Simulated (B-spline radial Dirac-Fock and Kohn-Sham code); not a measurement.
**Binding energies of Bk⁴³⁺**

System: Bk⁴³⁺, configuration [Kr] 4d10 4f8; nuclear rms radius 5.8153 fm (A = 247).

The run's input, task.json:

```json
{"items": [{
  "Z": 97,
  "q": 43,
  "cfg": [[1, 0, 2], [2, 0, 2], [2, 1, 6], [3, 0, 2], [3, 1, 6], [3, 2, 10], [4, 0, 2], [4, 1, 6], [4, 2, 10], [4, 3, 8]],
  "A": 247,
  "rrms": 5.8153,
  "do": ["binding"]
}]}
```

Command: `python xray_run.py task.json out`

Method: Dirac-Fock (average of configuration) total-energy differences with a finite nucleus, the Breit interaction including its frequency dependence, and self-energy and vacuum-polarisation corrections. Computed with a B-spline atomic structure program. The model has no electron correlation. Energies are counted from the vacuum level.

All terms are in eV, carry their sign (relaxation lowers the binding energy) and add up to the binding energy; ⟨r⟩ is the mean radius of the orbital in the initial state.

| subshell | −ε (Koopmans) | relaxation | Breit | QED | binding energy | ⟨r⟩ (bohr) |
| --- | --- | --- | --- | --- | --- | --- |
| 1s | 134318.7 | -84.42 | -578.21 | -310.00 | 133346.1 | 0.013 |
| 2s | 27214.9 | -41.32 | -74.74 | -53.22 | 27045.6 | 0.052 |
| 2p1/2 | 26329.3 | -47.37 | -123.34 | -5.68 | 26152.9 | 0.042 |
| 2p3/2 | 21324.7 | -40.39 | -63.44 | -7.35 | 21213.6 | 0.053 |
| 3s | 8339.4 | -16.07 | -15.95 | -12.64 | 8294.8 | 0.135 |
| 3p1/2 | 7937.9 | -17.55 | -26.22 | -1.78 | 7892.3 | 0.127 |
| 3p3/2 | 6747.5 | -14.47 | -12.95 | -2.09 | 6718.0 | 0.146 |
| 3d3/2 | 6127.8 | -17.64 | -11.74 | 0.76 | 6099.2 | 0.125 |
| 3d5/2 | 5895.2 | -16.60 | -8.04 | 0.20 | 5870.8 | 0.131 |
| 4s | 3376.2 | -3.23 | -4.63 | -3.71 | 3364.6 | 0.285 |
| 4p1/2 | 3190.6 | -3.44 | -7.39 | -0.50 | 3179.3 | 0.282 |
| 4p3/2 | 2841.6 | -2.57 | -3.49 | -0.62 | 2834.9 | 0.313 |
| 4d3/2 | 2549.2 | -2.92 | -2.93 | 0.20 | 2543.6 | 0.304 |
| 4d5/2 | 2483.3 | -2.64 | -1.91 | 0.04 | 2478.8 | 0.313 |
| 4f | 2115.5 | -3.28 | -0.63 | 0.16 | 2111.8 | 0.292 |

For the deepest level, K (1s), the Breit terms make up -0.434 % of the binding energy, QED -0.232 % and orbital relaxation -0.063 %.

Spin-orbit splittings: 2p 4939.4 eV, 3p 1174.3 eV, 3d 228.4 eV, 4p 344.4 eV, 4d 64.76 eV.

Going to the tabulated ground configuration of the next ion removes an electron from N6,7 (4f), computed at 2111.8 eV. NIST lists 2050 ± 100 eV as the ionisation energy of this species (theoretical), -61.75 eV from the computed value, within the stated uncertainty.
